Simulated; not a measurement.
```yaml
crystal:
  periodic: [false, false, false]
  atoms:
    - {symbol: Zn, position_ang: [0.282702, 1.239800, 1.044227]}
    - {symbol: Zn, position_ang: [1.261744, -0.788308, -0.700377]}
    - {symbol: Zn, position_ang: [-1.544795, -0.451992, -0.342732]}
    - {symbol: Se, position_ang: [2.480360, 0.728079, 0.546847]}
    - {symbol: Se, position_ang: [-0.453377, -1.988316, -1.680118]}
    - {symbol: Se, position_ang: [-2.026634, 1.260727, 1.132163]}
basis:
  gaussian: {orbitals: def2-TZVP}
magnetization: {spin_polarized: true, initial_magnetization: 2}
hamiltonian: {xc: pbe0, dispersion: d4}
scf: {omitted_lower_state_checks: [starts]}
output: {orbitals: {seedname: orbitals}}
```

```sh
$ dft run in.yaml --threads 4 --pin off --events-out ev --progress --plain --max-ram 4787MiB
```

(1) Does this run fit into the memory that it is given?

Results:

(1) No. It has 288 basis functions, and the program plans for 6 GiB where 5 GiB are given.

Run time: a run of the PBE0-D4/def2-TZVP single point behind this (6 atoms in its input) lasted 2.3 s of wall time on 4 threads of Arm Neoverse V2. The host was shared, so the time is rough. The program was a development build.
